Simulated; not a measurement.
Results of a calculation; reference values are marked as such.
Question: Isoelectronic series with 11 electrons, all held in the configuration [Ne] 3s1, which need not be the ground one along the series. Code: a radial shooting solver on a logarithmic mesh with Libxc functionals. Model: scalar-relativistic Kohn-Sham, LDA (Slater exchange, Perdew-Wang correlation), spin-polarised, spherical densities, point nucleus; open shells are filled with parallel spins first (spin-orbit coupling, left out, can overturn this in heavy ions). Total energies (hartree) and orbital eigenvalues (eV) (* marks an orbital that is empty in some or all of the ions):

| ion | E (hartree) | 3p down* | 3p up* | 3s down* | 3s up | 2p down |
|---|---|---|---|---|---|---|
| S5+ | -390.92163 | -65.8791 | -69.0700 | -78.6523 | -81.9568 | -236.2215 |
| Sc10+ | -724.73257 | -211.4216 | -216.7922 | -234.7132 | -240.2488 | -618.1398 |
| Fe15+ | -1164.20921 | -433.9477 | -441.4797 | -468.5317 | -476.3388 | -1172.610 |
| Ga20+ | -1710.99948 | -733.5352 | -743.2476 | -780.9165 | -791.0369 | -1900.561 |
| Kr25+ | -2367.21423 | -1110.765 | -1122.686 | -1173.307 | -1185.777 | -2803.616 |
| Nb30+ | -3135.45395 | -1566.477 | -1580.641 | -1647.614 | -1662.469 | -3883.885 |
| Pd35+ | -4018.85870 | -2101.723 | -2118.167 | -2206.228 | -2223.497 | -5143.914 |
| Sb40+ | -5021.17649 | -2717.749 | -2736.515 | -2852.059 | -2871.773 | -6586.681 |
| Ba45+ | -6146.8529 | -3416.001 | -3437.132 | -3588.619 | -3610.805 | -8215.596 |
| Pm50+ | -7401.1481 | -4198.125 | -4221.668 | -4420.115 | -4444.801 | -10034.52 |
| Dy55+ | -8790.2900 | -5065.979 | -5091.984 | -5351.592 | -5378.805 | -12047.75 |
| Lu60+ | -10321.6782 | -6021.640 | -6050.163 | -6389.108 | -6418.872 | -14260.10 |
| Os65+ | -12004.1581 | -7067.424 | -7098.522 | -7539.975 | -7572.315 | -16676.85 |
| Tl70+ | -13848.3978 | -8205.894 | -8239.625 | -8813.095 | -8848.031 | -19303.82 |
| Rn75+ | -15867.4188 | -9439.880 | -9476.306 | -10219.42 | -10256.97 | -22147.37 |
| Pa80+ | -18077.3634 | -10772.50 | -10811.68 | -11772.64 | -11812.81 | -25214.44 |
| Cm85+ | -20498.6438 | -12207.18 | -12249.16 | -13490.15 | -13532.94 | -28512.56 |
| Md90+ | -23157.7377 | -13747.67 | -13792.49 | -15394.62 | -15440.03 | -32049.87 |
| Sg95+ | -26090.1402 | -15398.05 | -15445.74 | -17516.57 | -17564.55 | -35835.10 |
| Rg100+ | -29345.5520 | -17162.77 | -17213.29 | -19898.70 | -19949.19 | -39877.52 |

Estimate the row of Lv105+.

Answer: E (hartree) -32997.8213; 3p down* -19046.58; 3p up* -19099.82; 3s down* -22604.36; 3s up -22657.25; 2p down -44186.73.

Cost: 21 timed runs behind this took 0.14 to 0.17 s of wall time each (median 0.15 s), on one thread (processor not recorded).
